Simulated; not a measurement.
Q: Coulomb parameter of the 6d shell of neutral lawrencium in the model configuration [Rn] 5f14 6d1 7s1 7p1, as a second difference U = [E(n + 0.5) + E(n - 0.5) - 2 E(n)] / (0.5)^2 with all orbitals relaxed. "Bare": the charge of the atom changes with n. "Screened": the 7s shell takes up the change at fixed total charge, which measures U(6d,6d) + U(7s,7s) - 2 U(6d,7s). Calculated with a radial shooting solver on a logarithmic mesh with Libxc functionals: scalar-relativistic Kohn-Sham, PBE, spin-unpolarised, spherical densities, point nucleus. Estimate both.

A: U(bare) = 5.639 eV, U(screened by 7s) = 0.088 eV, against the Slater integral F0(6d,6d) = 8.294 eV with frozen orbitals. The step up makes a negative ion, whose loosely bound charge lowers the bare value.

Time and hardware: 5 timed runs behind this took 0.29 to 0.32 s of wall time each (median 0.31 s), on one thread (processor not recorded).
